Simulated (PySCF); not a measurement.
**Electron correlation in V²⁺ (vanadium, charge +2)**

[Ar] 3d2 4s1, high-spin 4F determinant (an excited configuration). Calculation: PySCF 2.14, in x2c-QZVPPall; scalar relativity by spin-free X2C-1e. Frozen: [Ar]; 3 electrons correlated.

```
  level  correlation energy (mhartree)
   CCSD                         -13.78
    (T)                          -0.05
CCSD(T)                         -13.83
```

Diagnostics: T1 = 0.0034, D1 = 0.0067, largest double amplitude 0.014.

Cost of the coupled-cluster step: about 4 core-seconds, for 3 correlated electrons.
